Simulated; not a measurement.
Frontier orbitals of CH3F3NNb (`C[N]=[Nb]([F])([F])[F]`).

```xyz
9

C    -0.459   -1.144    1.037
N    -0.055   -0.136    0.123
Nb    0.438    1.093   -0.991
F     1.628    2.211   -0.075
F    -1.110    2.003   -1.519
F     1.263    0.224   -2.429
H    -1.543   -1.120    1.182
H     0.023   -0.998    2.009
H    -0.184   -2.135    0.662
```

The species carries charge 0 and has multiplicity 1. Correlated methods include outer-core shells of Nb, which these sets cover unevenly. Nb takes the def2 core potential. Geometry: relaxed with PBE0-D4/def2-TZVP. Basis def2-TZVPP.

```json
{"functional": "PBE", "HOMO (eV)": "-6.73", "LUMO (eV)": "-2.20", "gap (eV)": "4.53"}
{"functional": "PBE0", "HOMO (eV)": "-8.14", "LUMO (eV)": "-1.37", "gap (eV)": "6.77"}
{"functional": "r2SCAN0", "HOMO (eV)": "-8.33", "LUMO (eV)": "-1.30", "gap (eV)": "7.03"}
{"functional": "CAM-B3LYP", "HOMO (eV)": "-9.51", "LUMO (eV)": "-0.28", "gap (eV)": "9.23"}
{"functional": "LC-ωPBE", "HOMO (eV)": "-10.82", "LUMO (eV)": "1.01", "gap (eV)": "11.83"}
{"functional": "ωB97M-V", "HOMO (eV)": "-10.39", "LUMO (eV)": "0.65", "gap (eV)": "11.04"}
{"functional": "HF", "HOMO (eV)": "-11.29", "LUMO (eV)": "1.60", "gap (eV)": "12.89"}
```

Against PBE, PBE0 changes HOMO and LUMO by −1.41 and +0.83 eV, ωB97M-V by −3.66 and +2.86 eV. A gap of 4.53 eV thus becomes 11.05 eV for the same molecule, so an orbital gap means little without its functional. A positive LUMO is unbound and depends on the basis.

LC-ωPBE has ω = 0.4 bohr⁻¹.

Wall-clock times of runs on this molecule (9 atoms): LC-wPBE/def2-TZVPP single point, 7 s; PBE0-D4/def2-TZVPP single point, 7 s; B97M-V/def2-TZVPP single point, 17 s; wB97M-V/def2-TZVPP single point, 24 s; PBE0-D4/def2-TZVP relaxation, 59 s; PBE0-D4/def2-TZVP vibrational analysis, 5.6 min. They ran on 4 threads of Intel Xeon at 2.5 GHz. The hosts were shared, and the program was a development build.
